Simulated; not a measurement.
## A geometry optimisation of C2AlO with BLYP-D3(BJ)/def2-SVP

The starting geometry of this gas-phase doublet was optimised with GFN2-xTB; its bonds are those of `[C]1=[C]2[O][Al]12`.

```
atom    x (Å)    y (Å)    z (Å)
   C   0.8705  -0.7327  -0.7120
   C   0.9894   0.2722   0.0747
  Al  -0.4503   0.8550  -1.2169
   O   0.4865   1.4377   0.2437
```

Q: Where would you expect an optimisation with BLYP-D3(BJ)/def2-SVP to take it?

A: 2 bonds break, giving a structure given below by its coordinates. Distances that change by over a tenth: C1–Al3 (2.13 → 1.87 Å). Contacts that open: C2–Al3 (2.02 → 3.02 Å), Al3–O4 (1.83 → 4.17 Å).

The energy falls by 2.01 eV over 16 steps:

```csv
step,E − E(last) (eV)
1,2.006
3,1.701
4,1.593
6,1.307
8,0.835
9,0.619
11,0.052
13,0.001
14,0.000
16,0.000
```

Final geometry (Å):

```yaml
atoms:
  - { symbol: C, position_ang: [0.4300, -0.0603, -0.7753] }
  - { symbol: C, position_ang: [0.8942, 0.6751, 0.2109] }
  - { symbol: Al, position_ang: [-0.8077, -0.0419, -2.1731] }
  - { symbol: O, position_ang: [1.3796, 1.2592, 1.1270] }
```

The end wasn't checked by frequencies. Open shells are spin-unrestricted. Run with an electronic-structure code, 59 s on 1 thread of Arm Neoverse V1, with other jobs on the host.
